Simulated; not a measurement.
Reactions of CH$_{3}$PSSe (`PSC=[Se]`).

Isolated molecules relaxed with PBE0-D4/def2-TZVP; ΔE leaves out vibrations. CBS: MP2 limit from def2 TZ/QZ plus the TZ coupled-cluster correction, frozen cores. This one scheme is used for every species. DFT in def2-TZVPP. Elements past krypton have def2 core potentials. For As, Se, Te outer-core shells are correlated without core-valence functions, which leaves a few kJ/mol of doubt a bond. Scalar relativity is left out up to krypton. One conformer a species, not always the lowest.

```json
{"reaction": "`PSC=[Se]` + `C[SiH2]O` → `C[SiH2]OP` + `SC=[Se]`", "CCSD/CBS(def2) (kJ/mol)": "14", "r2SCAN-D4 (kJ/mol)": "21", "CCSD(T)/CBS(def2) (kJ/mol)": "18"}
{"reaction": "`PSC=[Se]` + `O[AsH2]` → `PO[AsH2]` + `SC=[Se]`", "CCSD/CBS(def2) (kJ/mol)": "19", "r2SCAN-D4 (kJ/mol)": "27", "CCSD(T)/CBS(def2) (kJ/mol)": "22"}
{"reaction": "`PSC=[Se]` + H₂O → `OC=[Se]` + `PS`", "CCSD/CBS(def2) (kJ/mol)": "27", "r2SCAN-D4 (kJ/mol)": "23", "CCSD(T)/CBS(def2) (kJ/mol)": "32"}
{"reaction": "`PSC=[Se]` + H₂Te → `P[TeH]` + `SC=[Se]`", "CCSD/CBS(def2) (kJ/mol)": "-28", "r2SCAN-D4 (kJ/mol)": "-25", "CCSD(T)/CBS(def2) (kJ/mol)": "-27"}
{"reaction": "`PSC=[Se]` + `PBS` → `PBSP` + `SC=[Se]`", "CCSD/CBS(def2) (kJ/mol)": "3", "r2SCAN-D4 (kJ/mol)": "4", "CCSD(T)/CBS(def2) (kJ/mol)": "4"}
{"reaction": "`PSC=[Se]` + H–F → `FC=[Se]` + `PS`", "CCSD/CBS(def2) (kJ/mol)": "54", "r2SCAN-D4 (kJ/mol)": "50", "CCSD(T)/CBS(def2) (kJ/mol)": "59"}
{"reaction": "`PSC=[Se]` + `[SeH][SiH2][SeH]` → `P[Se][SiH2][SeH]` + `SC=[Se]`", "CCSD/CBS(def2) (kJ/mol)": "-13", "r2SCAN-D4 (kJ/mol)": "-10", "CCSD(T)/CBS(def2) (kJ/mol)": "-12"}
{"reaction": "`PSC=[Se]` + `OCS` → `OCSP` + `SC=[Se]`", "CCSD/CBS(def2) (kJ/mol)": "-11", "r2SCAN-D4 (kJ/mol)": "-16", "CCSD(T)/CBS(def2) (kJ/mol)": "-11"}
```

Largest T1 diagnostic: 0.017, for `OC=[Se]`.

Wall times of runs on species here (2 to 11 atoms): PBE0-D4/def2-TZVPP single point (19 runs), 0.15 to 19 s each; r2SCAN-D4/def2-TZVPP single point (19 runs), 0.45 to 18 s each; PBE0-D4/def2-TZVP relaxation (19 runs), 0.76 s to 3.4 min each; CCSD(T)/def2-TZVPP single point (19 runs), 0.25 s to 7 min each; PBE0-D4/def2-TZVP vibrational analysis (18 runs), 0.8 s to 7.7 min each. They ran on 2 to 4 threads of various Arm Neoverse and Intel Xeon processors (where recorded). Some hosts were shared, and the program was a development build.
